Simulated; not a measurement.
Consider the substitution at a C–B bond: `CC(S)BO` + CH₃SH → `CSC(C)S` + `BO`.

Isolated molecules relaxed with PBE0-D4/def2-TZVP; ΔE leaves out vibrations. CCSD(T)/CBS is the MP2 limit (def2-TZVPP, def2-QZVPP) plus CCSD(T) − MP2 in def2-TZVPP, frozen cores. This one scheme is used for every species. DFT in def2-TZVPP. One conformer a species, not always the lowest.

(1) Is it downhill or uphill in electronic energy at CCSD(T)/CBS, and by how much? (Estimate.)

(2) What do these levels give: r2SCAN-D4, ωB97M-V, r2SCAN, CCSD/def2-TZVPP, CCSD(T)/def2-TZVPP, SCS-MP2/def2-QZVPP? (An estimate is asked.)

Largest T1 diagnostic among the species: 0.014.

Answers

(1) The program gave: Uphill: ΔE = +0.45 eV.

(2) Computed: r2SCAN-D4 0.52, ωB97M-V 0.48, r2SCAN 0.53, CCSD/def2-TZVPP 0.51, CCSD(T)/def2-TZVPP 0.49, SCS-MP2/def2-QZVPP 0.40 eV.

The D4 term adds −0.06 eV with B3LYP and −0.03 eV with PBE0; it sums over pairs of atoms, weighted by their polarisabilities, and B3LYP, whose exchange is more repulsive, gets the larger term. In def2-TZVPP, CCSD(T) changes the Hartree–Fock value by −0.03 eV (the triples alone add −0.02 eV) and MP2 changes it by −0.10 eV.

B3LYP here is the variant with VWN-RPA as its local correlation; programs differ in this.

Wall-clock times of runs on species here (5 to 13 atoms): B97M-V/def2-TZVPP single point (2 runs), 0.9 to 2.5 s each; CCSD(T)/def2-TZVPP single point (4 runs), 1.4 s to 7.5 min each. They ran on 2 to 4 threads of various Arm Neoverse and Intel Xeon processors (where recorded). Some hosts were shared, and the program was a development build.
